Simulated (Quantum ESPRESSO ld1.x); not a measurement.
U+, 91 electrons, occupied as [Rn] 5f3 7s2.

All-electron calculation, scalar-relativistic Kohn-Sham, LDA (Slater exchange, Perdew-Wang correlation), spin-polarised, spherical densities, point nucleus; open shells are filled with parallel spins first. Program: ld1.x of Quantum ESPRESSO 7.5.

Energy parts (hartree):
| part | energy |
|---|---|
| total | -27964.938 |
| kinetic | 32924.182 |
| electron-nucleus | -70817.684 |
| Hartree | 10386.402 |
| exchange-correlation | -457.838 |

Orbitals (lengths in bohr, moments of r in powers of bohr; r(90%) holds 90 % of the orbital's charge):
orbital,occ.,eigenvalue (hartree),<r^2>,r(90%),<r^4>
1s down,1,-4264.10,0.0002615,0.0253,1.955e-07
1s up,1,-4264.09,0.0002615,0.0253,1.955e-07
2s up,1,-797.540,0.003909,0.0895,0.00002679
2s down,1,-797.540,0.003909,0.0895,0.00002679
2p up,3,-662.436,0.003498,0.0874,0.00002443
2p down,3,-662.436,0.003498,0.0874,0.00002443
3s up,1,-201.555,0.02505,0.217,0.0009461
3s down,1,-201.546,0.02505,0.217,0.0009461
3p up,3,-164.076,0.02688,0.228,0.001130
3p down,3,-164.067,0.02688,0.228,0.001130
3d up,5,-131.630,0.02237,0.214,0.0008719
3d down,5,-131.622,0.02237,0.214,0.0008718
4s up,1,-51.5315,0.1157,0.458,0.01916
4s down,1,-51.5245,0.1157,0.458,0.01916
4p up,3,-39.2936,0.1353,0.498,0.02667
4p down,3,-39.2871,0.1353,0.498,0.02667
4d up,5,-27.0104,0.1476,0.530,0.03355
4d down,5,-27.0034,0.1476,0.530,0.03353
4f up,7,-13.9820,0.1473,0.550,0.03880
4f down,7,-13.9721,0.1473,0.550,0.03872
5s up,1,-11.6896,0.4970,0.941,0.3464
5s down,1,-11.6568,0.4959,0.940,0.3448
5p up,3,-7.90144,0.6342,1.07,0.5750
5p down,3,-7.85896,0.6324,1.07,0.5716
5d up,5,-3.93229,0.8884,1.29,1.195
5d down,5,-3.87947,0.8854,1.29,1.188
6s up,1,-2.06607,2.394,2.08,8.204
6s down,1,-2.00901,2.415,2.09,8.374
6p up,3,-1.14844,3.643,2.59,19.73
6p down,3,-1.10324,3.715,2.62,20.64
5f up,3,-0.42165,2.583,2.34,14.82
7s up,1,-0.37739,14.78,5.21,316.8
5f down,0,-0.36747,2.742,2.43,17.63
7s down,1,-0.36724,15.24,5.29,337.3

The highest occupied level is 7s down at -9.993 eV. The configuration is held as typed, so some empty levels lie below it. Spin moment in Bohr magnetons: 3. The density falls to 0.001 e/bohr^3 at r = 4.96 bohr.

The calculation behind this took 1.9 s (wall time) on one thread (processor not recorded).
